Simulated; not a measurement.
**Worked example: C3H7Br + C2H7AlS → C3H8S + C2H6AlBr**

Species: C3H7Br (2-bromopropane) `CC(C)Br`, singlet; C2H7AlS `C[CH2][AlH][SH]`, singlet; C3H8S (2-propanethiol) `CC(C)S`, singlet; C2H6AlBr `C[CH2][AlH][Br]`, singlet. The partners trade Br for SH: C–Br and Al–SH bonds give way to C–SH and Al–Br.

Shapes, held fixed at every level: PBE0-D4/def2-TZVP. Flexible molecules stand in one conformer, not always the lowest. Programs: an electronic-structure code. The zero-point and thermal change to 298 K, harmonic and unscaled (PBE0-D4/def2-TZVP), is +1.0 kJ/mol.

At CCSD(T)/def2-TZVPP; 1 Eh = 2625.50 kJ/mol:

| species | energy (Eh) |
| --- | --- |
| C3H7Br | -2691.029986 |
| C2H7AlS | -720.049563 |
| C3H8S | -516.649970 |
| C2H6AlBr | -2894.445642 |

Problem. Work out ΔH(298 K) of the reaction at this level.

Solution. 
1. Products less reactants: (-516.649970) + (-2894.445642) − [(-2691.029986) + (-720.049563)] = -0.016063 Eh = -42.2 kJ/mol.
2. With the thermal change: -42.2 + (+1.0) = -41.2 kJ/mol.

Other levels give -52.0 (CCSD(T)/def2-SVP) to -41.0 kJ/mol (r2SCAN-D4/def2-TZVPP). No measured value is set beside it here. Relativity is left out for Br unless named. Correlated rows may include outer-core shells of Br, which these sets cover unevenly.

Time and hardware: 28 timed runs behind this (inputs of 10 to 12 atoms) took 1.6 s to 6.4 min of wall time each (median 7.5 s), on 2 to 4 threads of Arm Neoverse V1 (where recorded). Some hosts were shared, and the program was a development build.
